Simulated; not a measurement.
All-electron atom: neutral gold in [Xe] 4f14 5d10 6d1 (not the ground configuration).

Method: scalar-relativistic Kohn-Sham, SOGGA, spin-polarised, spherical densities, finite nucleus; open shells are filled with parallel spins first (spin-orbit coupling, left out, can overturn this in heavy ions); Fermi nuclear charge, rms radius 5.4371 fm; computed with a radial shooting solver on a logarithmic mesh with Libxc functionals.

Energy parts (eV):
| part | energy |
|---|---|
| total | -517056.30 |
| kinetic | 578148.22 |
| electron-nucleus | -1286047.18 |
| Hartree | 200535.86 |
| exchange-correlation | -9693.21 |

Orbitals (lengths in bohr, moments of r in powers of bohr; <r^-3> diverges for s and p1/2; r(90%) holds 90 % of the orbital's charge):
| orbital | occ. | eigenvalue (eV) | <r^-3> | r(90%) | <r^4> | <r> |
|---|---|---|---|---|---|---|
| 1s up | 1 | -80718.10 | - | 0.0308 | 4.253e-07 | 0.01687 |
| 1s down | 1 | -80718.10 | - | 0.0308 | 4.253e-07 | 0.01687 |
| 2s up | 1 | -14247.50 | - | 0.111 | 0.00006233 | 0.07115 |
| 2s down | 1 | -14247.50 | - | 0.111 | 0.00006233 | 0.07115 |
| 2p up | 3 | -12323.76 | 25470 | 0.105 | 0.00005054 | 0.06425 |
| 2p down | 3 | -12323.76 | 25470 | 0.105 | 0.00005054 | 0.06425 |
| 3s up | 1 | -3366.663 | - | 0.270 | 0.002254 | 0.1839 |
| 3s down | 1 | -3366.663 | - | 0.270 | 0.002254 | 0.1839 |
| 3p up | 3 | -2808.368 | 5825 | 0.277 | 0.002476 | 0.1852 |
| 3p down | 3 | -2808.368 | 5825 | 0.277 | 0.002476 | 0.1852 |
| 3d up | 5 | -2210.442 | 723.8 | 0.260 | 0.001903 | 0.1677 |
| 3d down | 5 | -2210.442 | 723.8 | 0.260 | 0.001903 | 0.1677 |
| 4s up | 1 | -734.5467 | - | 0.584 | 0.05056 | 0.4072 |
| 4s down | 1 | -734.5465 | - | 0.584 | 0.05056 | 0.4072 |
| 4p up | 3 | -551.3755 | 1403 | 0.629 | 0.06760 | 0.4337 |
| 4p down | 3 | -551.3753 | 1403 | 0.629 | 0.06760 | 0.4337 |
| 4d up | 5 | -331.0957 | 152.4 | 0.684 | 0.09363 | 0.4585 |
| 4d down | 5 | -331.0955 | 152.4 | 0.684 | 0.09363 | 0.4585 |
| 5s up | 1 | -113.7222 | - | 1.33 | 1.359 | 0.9276 |
| 5s down | 1 | -113.7213 | - | 1.33 | 1.359 | 0.9276 |
| 4f up | 7 | -86.5080 | 29.38 | 0.801 | 0.1878 | 0.4988 |
| 4f down | 7 | -86.5077 | 29.38 | 0.801 | 0.1878 | 0.4988 |
| 5p up | 3 | -65.2536 | 236.0 | 1.56 | 2.595 | 1.074 |
| 5p down | 3 | -65.2525 | 236.0 | 1.56 | 2.594 | 1.074 |
| 5d up | 5 | -12.2555 | 13.35 | 2.47 | 16.98 | 1.575 |
| 5d down | 5 | -12.2495 | 13.36 | 2.47 | 16.93 | 1.574 |
| 6d up | 1 | -0.7715 | 0.08395 | 14.9 | 21030 | 10.26 |

The highest occupied level is 6d up at -0.772 eV. Summed over all electrons, <r^2> = 166.2 bohr^2, which gives a Langevin (diamagnetic) susceptibility term of -132 x 10^-6 cm^3/mol. The electron density at the nucleus is 2.298e+06 e/bohr^3 (large components only). Spin moment in Bohr magnetons: 1.

Run time: the run behind this took 0.5 s on one thread of Arm Neoverse N1. The host was shared with other jobs, which can slow a run.
